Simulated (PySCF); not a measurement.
Computed with delta-SCF UKS SCAN, pcX-2 on the ionised atom, pcseg-1 elsewhere, spin-free X2C in PySCF 2.14.0. Geometries: PBE0-D3(BJ)/def2-SVP; isolated species, one conformer each. Kα1 is taken as the energy difference of the 1s-hole and 2p3/2-hole states at the ground state's geometry. Spin–orbit coupling isn't in the SCF: each 2p doublet comes from a relaxed spin-free hole plus a matrix of the shell (mean-field spin–orbit coupling and the ground-state 2p splitting), with 2p3/2 averaged over its two sublevels.

```csv
site,Si 2p3/2 (eV)
Si3 in `[CH3:1][CH2:2][Si@H:3]([SiH3:4])[O:5][CH3:6]`,106.59
Si6 in `[CH3:1][CH2:2][Si@H:3]([CH3:4])[O:5][SiH3:6]`,107.37
Si5 in `[CH3:1][CH2:2][SiH2:3][O:4][SiH2:5][CH3:6]`,107.13
```

Q: What are the Si 1s binding energies, and the Kα1 emission energies that follow?

A: 
| site | bonded to | 1s (eV) | 2p3/2 (eV) | Kα1 = 1s − 2p3/2 (eV) |
| --- | --- | --- | --- | --- |
| Si3 in `[CH3:1][CH2:2][Si@H:3]([SiH3:4])[O:5][CH3:6]` | O, C, H and Si | 1846.43 | 106.59 | 1739.84 |
| Si5 in `[CH3:1][CH2:2][SiH2:3][O:4][SiH2:5][CH3:6]` | O, C and 2 H | 1847.08 | 107.13 | 1739.95 |
| Si6 in `[CH3:1][CH2:2][Si@H:3]([CH3:4])[O:5][SiH3:6]` | O and 3 H | 1847.29 | 107.37 | 1739.92 |

Ranges: 1s 0.86 eV, 2p3/2 0.78 eV, Kα1 0.11 eV.

Cost: 3 timed runs behind this (inputs of 18 atoms) needed 77 s to 2.7 min of wall time each, on one thread (processor not recorded).
